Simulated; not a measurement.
Species: Np65+. Configuration: [Ar] 3d10. Method: Dirac Kohn-Sham, PBE, spin-unpolarised, spherical densities, point nucleus; computed with a radial shooting solver on a logarithmic mesh with Libxc functionals.

Normalised radial functions P(r) = r R(r) (large component), r in bohr:

r,3d3/2
0.001029,0.0003
0.001429,0.0007
0.001967,0.0014
0.002731,0.0029
0.003791,0.0061
0.005221,0.0128
0.007247,0.0277
0.01006,0.0599
0.01385,0.1257
0.01923,0.2617
0.02649,0.5121
0.03677,0.9514
0.05104,1.5994
0.07029,2.3225
0.09758,2.8245
0.1355,2.6598
0.1865,1.7964
0.259,0.7519
0.3566,0.1710
0.495,0.0152

3d3/2: eigenvalue -7727.7 eV, 0 radial nodes, <r> = 0.129 bohr, 90 % of the charge inside 0.199 bohr.

Cost: the calculation behind this took 0.09 s of wall time on one thread (processor not recorded).
